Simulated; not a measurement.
W(SMe2)(CO)5 (C₇H₆O₅SW). Charge 0, multiplicity 3. Geometry PBE-D4/def2-SVP.

| atom | x (Å) | y (Å) | z (Å) |
| --- | --- | --- | --- |
| W1 | -1.3013 | 1.2499 | 0.4758 |
| S2 | 0.9290 | -1.5224 | 0.4023 |
| C3 | 2.5510 | -0.7690 | 0.0910 |
| C4 | 0.6043 | -2.2898 | -1.2105 |
| H5 | 2.5094 | -0.0886 | -0.7824 |
| H6 | 3.3197 | -1.5503 | -0.0736 |
| H7 | 2.8122 | -0.1862 | 0.9948 |
| H8 | 0.6549 | -1.5382 | -2.0229 |
| H9 | 1.3254 | -3.1084 | -1.4061 |
| H10 | -0.4189 | -2.7092 | -1.1654 |
| C11 | -2.5648 | 2.8498 | 0.4925 |
| O12 | -3.2862 | 3.7643 | 0.5008 |
| C13 | -1.3578 | -0.0447 | 2.0543 |
| O14 | -1.4140 | -0.7643 | 2.9690 |
| C15 | -0.0771 | 1.0741 | -1.1303 |
| O16 | 0.6141 | 1.0073 | -2.0736 |
| C17 | -2.6860 | 0.0707 | -0.4953 |
| O18 | -3.4341 | -0.6284 | -1.0464 |
| C19 | 0.1782 | 2.3111 | 1.4433 |
| O20 | 1.0419 | 2.8723 | 1.9828 |

In the def2 sets W takes a core potential; there is no spin–orbit coupling. At PBE0-D4/def2-SVP a singlet of charge 0 lies 2.40 eV below the triplet, each at its own geometry.

(1) Estimate the α-spin orbital energies around the gap (eV) with PBE-D4/def2-SVP, revPBE-D4/def2-SVP, r2SCAN-D4/def2-SVP, r2SCANh-D4/def2-SVP, PBE0-D4/def2-SVP.

Results:

(1) 
| orbital | PBE-D4/def2-SVP | revPBE-D4/def2-SVP | r2SCAN-D4/def2-SVP | r2SCANh-D4/def2-SVP | PBE0-D4/def2-SVP |
| --- | --- | --- | --- | --- | --- |
| HOMO−5 | -8.32 | -8.27 | -8.66 | -9.10 | -9.55 |
| HOMO−4 | -6.43 | -6.37 | -6.74 | -7.18 | -7.64 |
| HOMO−3 | -6.14 | -6.08 | -6.48 | -6.87 | -7.22 |
| HOMO−2 | -6.06 | -6.01 | -6.41 | -6.81 | -7.16 |
| HOMO−1 | -5.33 | -5.28 | -5.74 | -6.15 | -6.45 |
| HOMO | -4.51 | -4.45 | -4.81 | -5.18 | -5.51 |
| LUMO | -2.43 | -2.35 | -2.50 | -2.26 | -1.83 |
| LUMO+1 | -2.39 | -2.31 | -2.40 | -2.10 | -1.66 |
| LUMO+2 | -2.10 | -2.02 | -2.09 | -1.79 | -1.33 |
| LUMO+3 | -2.06 | -1.98 | -2.07 | -1.78 | -1.31 |
| LUMO+4 | -1.27 | -1.19 | -1.17 | -0.79 | -0.29 |
| LUMO+5 | -1.09 | -1.01 | -0.96 | -0.56 | -0.05 |
| β HOMO | -5.83 | -5.76 | -6.12 | -6.49 | -6.83 |
| β LUMO | -4.56 | -4.43 | -4.55 | -4.24 | -3.77 |

Wall times with 20 atoms in the input: PBE0-D4/def2-SVP single point, 12 s; PBE-D4/def2-SVP single point, 14 s; revPBE-D4/def2-SVP single point, 14 s; r2SCAN-D4/def2-SVP single point, 29 s; r2SCANh-D4/def2-SVP single point, 32 s. They ran on 4 threads of Arm Neoverse V2. Launch command: `dft run in.yaml --threads 4 --pin off --events-out ev --progress --plain --max-ram 6963MiB`. This isn't a like-for-like benchmark. The hosts were shared with other jobs. The program was a development build.
